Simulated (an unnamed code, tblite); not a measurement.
Cost and result up the ladder for MoO2(NHtBu)2 (C8H20MoN2O2) (33 atoms). Total charge 0; singlet. Geometry: PBE-D4/def2-SVP.

```xyz
33

Mo   -1.3044    0.5819   -0.9979
O    -1.9481   -1.0050   -1.0740
O    -2.1977    1.7635   -1.8508
N     0.4784    0.6030   -1.7912
C     1.4993   -0.4249   -2.0816
C     1.2901   -0.9457   -3.5195
C     2.8875    0.2303   -1.9504
C     1.3750   -1.5840   -1.0820
H     0.6940    1.4799   -2.2847
H     2.0623   -1.6947   -3.7915
H     0.2926   -1.4200   -3.6153
H     1.3468   -0.1140   -4.2517
H     2.9996    1.0735   -2.6646
H     3.6917   -0.5014   -2.1683
H     3.0395    0.6228   -0.9246
H     0.3659   -2.0401   -1.1216
H     1.5609   -1.2316   -0.0473
H     2.1190   -2.3714   -1.3144
N    -1.2726    1.1849    0.8577
C    -1.3286    0.5156    2.1738
C    -0.7532   -0.9041    2.0663
C    -0.4909    1.3442    3.1667
C    -2.7987    0.4528    2.6404
H    -1.4351    2.1963    0.9579
H    -0.8195   -1.4185    3.0454
H    -1.3096   -1.5063    1.3209
H     0.3139   -0.8740    1.7665
H     0.5636    1.4088    2.8302
H    -0.5090    0.8867    4.1768
H    -0.8892    2.3769    3.2598
H    -3.4027   -0.1454    1.9287
H    -3.2390    1.4698    2.6944
H    -2.8813   -0.0098    3.6457
```

The unnamed code on 4 threads of Intel Xeon Platinum 8488C on a shared host; xTB runs through tblite. Times are rough, summed over both states, and most runs start from the orbitals of an earlier one. PBE0-D4/def2-SVP serves as the yardstick here, not as an exact answer. The other state is a doublet.

In the def2 sets Mo takes a core potential; there is no spin–orbit coupling. The xTB rows come from tblite.

Raw xTB energies of ions are shifted by several eV.

| level | functions | wall time | vertical IE (eV) | difference from PBE0-D4/def2-SVP (eV) |
| --- | --- | --- | --- | --- |
| GFN2-xTB | 77 | – | 12.64 | 4.46 |
| GFN1-xTB | 97 | – | 13.47 | 5.29 |
| PBE-D4/def2-SVP | 299 | 14 s | 7.87 | -0.31 |
| PBE0-D4/def2-SVP | 299 | 43 s | 8.18 | 0.00 |
